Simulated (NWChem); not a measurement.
```tsv
	SMILES	formula	geometry optimised at
A	[Br][Ge][I]	GeIBr, singlet	PBE0/def2-SVP
B	[SiH3][SeH]	SiH4Se	PBE0/def2-SVP
C	[AsH2][GaH2]	GaAsH4	PBE-D3(BJ)/def2-SVP
D	I[Si]O	SiHOI, singlet	PBE0/def2-SVP
```

Q: Rank by dipole moment, lowest first, as NWChem gives it at SCAN/def2-SVP; def2 core potentials past Kr. Flexible species stand in one conformer each, which need not be the lowest.

A: C (0.49 D), B (0.96 D), A (1.48 D), D (2.82 D)
